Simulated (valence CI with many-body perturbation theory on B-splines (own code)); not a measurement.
Rf22+ in brief

Level of theory: valence CI with perturbative core correlation (CI+MBPT): four valence electrons over a frozen Dirac-Fock core [Xe] 4f14 5d10, radial functions for each j: 7 s, 7 p, 7 d, 7 f, 4 g, 2 h, with the one-electron correlation potential Σ1 (screened to all orders), the two-electron term Σ2, the three-electron term Σ3, Breit, model QED; selected single and double excitations, second order for the rest, scaled by the run's own slope (own B-spline code, finite nucleus).

No measured levels were compared; by estimate terms of the open shell hold to a few per cent of their energy, and close levels can change places; configurations with another count of f electrons can be misplaced by thousands of cm⁻¹. The start configuration was taken from a lighter ion of the sequence.

Levels are named by their leading jj configuration (3d3/2^4 stands for four electrons in 3d with j = 3/2), which in mixed levels can hold well under half, so a name can repeat and another be missing.

Rates and lifetimes use the calculated energies. Strong lines usually hold to 10 to 20 %, long lifetimes can be off by a factor of two.

(1) What is the ground level?

(2) Where does the other parity begin?

(3) Name the longest-lived excited levels whose lifetime is computed, and their main decay.

(4) What is the ionisation energy?

(5) How well does LS coupling describe the low levels?

Answers

(1) (5f5/2^2 6s^2) J=4, composition 82 % 5f2.6s2 3H + 16 % 5f2.6s2 1G, g = 0.837.

(2) At (5f5/2^3 6s) J=4, 10.861 eV.

(3) (5f5/2^2 6s^2) J=2 at 1.495 eV lives 794 s, mostly by E2 to (5f5/2^2 6s^2) J=4; (5f5/2^2 6s^2) J=0 at 5.721 eV lives 1.17 s, mostly by E2 to (5f5/2^2 6s^2) J=2; (5f5/2^2 5f7/2 6s) J=8 at 18.724 eV lives 21.6 ms, mostly by M1 to (5f5/2^2 5f7/2 6s) J=7.

(4) 506.66 eV.

(5) Among the lowest 20 levels the leading LS term, summed over configurations, holds 65 % on average. For single configurations the figures are 64 % in LS and 89 % in jj coupling. Terms mix most in the J = 2 level at 14.321 eV, where the leading one holds 34 %.

Run time: the calculation behind this took 6.7 min of wall time on one thread of Intel Xeon at 2.3 GHz. The host was shared with other jobs.
